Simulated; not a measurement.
Results of a calculation; reference values are marked as such.
All-electron atom: O V in [He] 2s2.

Level of theory: non-relativistic Kohn-Sham, OLYP, spin-polarised, spherical densities, point nucleus (a radial shooting solver on a logarithmic mesh with Libxc functionals).

Energy parts (hartree):
part                      energy
total                  -68.37958
kinetic                 68.27817
electron-nucleus      -147.43341
Hartree                 16.85194
exchange-correlation    -6.07627

Orbitals (lengths in bohr, moments of r in powers of bohr; r(90%) holds 90 % of the orbital's charge):
orbital,occ.,eigenvalue (hartree),r(90%)
1s,2,-22.80599,0.354
2s,2,-3.77460,1.44

The highest occupied level is 2s at -102.71 eV. For comparison, the ionisation energy in NIST's Atomic Spectra Database is 113.90 eV (measured). In exact Kohn-Sham theory the highest level is minus the ionisation energy, but local and semilocal functionals leave it too shallow, through self-interaction and a potential that decays too fast; potentials with the right tail come closer. Virial ratio -V/T = 2.00149. The electron density at the nucleus is 322.3 e/bohr^3. The density falls to 0.001 e/bohr^3 at r = 2.14 bohr.

Cost: the run behind this needed 0.06 s (wall time) on one thread (processor not recorded).
